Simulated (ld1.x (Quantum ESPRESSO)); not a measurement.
## Which change was made? (At, TM)

```
Element                 : astatine
Generator               : ld1.x (Quantum ESPRESSO) 7.5
Type                    : norm-conserving Troullier–Martins (Kleinman–Bylander form)
Functional              : PBE
Relativity              : non-relativistic
Frozen core             : [Xe] 4f14 5d10
Valence charge          : 7
Reference configuration : 6s2 6p5
Partial waves           : 6p (bound): rc 2.45 bohr; 6d channel at 0.05 Ry: rc 2.20 bohr; 6s (bound): rc 1.70 bohr
Local potential         : the s channel
Core correction         : a·sin(br)/r model core, default radius (core density twice the valence density)
```

Cutoffs, loose and tight: the cutoffs (Ry, on a coarse ladder) from which the occupation-weighted sum of valence levels, in a spherical-Bessel basis at the reference potential, stays within 10 and 1 mRy of its value at 400 Ry. They do not see the model core or the augmentation charge, which bear on the density cutoff. Test errors are all-electron minus pseudo excitation energies from the reference, over the configurations 6s2 6p4; 6s2 6p3; 6s2 6p2; 6s1 6p6; 6s2 6p5.3; 6s1 6p5; 6s2 6p4.5; variants that change the core or the reference have their own tests.

The base gives: outcome: generated; cutoff, loose: 40 Ry; cutoff, tight: 80 Ry; bound ghosts: d; largest test error (meV): -35.

Task: After one change the result is: outcome: generated; cutoff, loose: 40 Ry; cutoff, tight: 80 Ry; bound ghosts: d; largest test error (meV): -70. Which change was it?
A. core correction a·sin(br)/r model core inside 2.10 bohr
B. reference 6s2 6p4.5
C. wave 6s (bound): rc 1.70 bohr becomes 6s (bound): rc 2.14 bohr
D. all radii but the core radius scaled by about 1.07 (s 1.82, p 2.62, d 2.36 bohr)

Result: A. The others give: all radii but the core radius scaled by about 1.07 (s 1.82, p 2.62, d 2.36 bohr) → outcome: generated; cutoff, loose: 25 Ry; cutoff, tight: 50 Ry; bound ghosts: none; largest test error (meV): -42 | wave 6s (bound): rc 1.70 bohr becomes 6s (bound): rc 2.14 bohr → outcome: generated; cutoff, loose: 25 Ry; cutoff, tight: 40 Ry; bound ghosts: d; largest test error (meV): -39 | reference 6s2 6p4.5 → outcome: generated; cutoff, loose: 40 Ry; cutoff, tight: 80 Ry; bound ghosts: d; largest test error (meV): -99.

Timing: 5 timed runs behind this needed 1.1 to 1.8 s of wall time each (median 1.1 s), on one thread (processor not recorded).
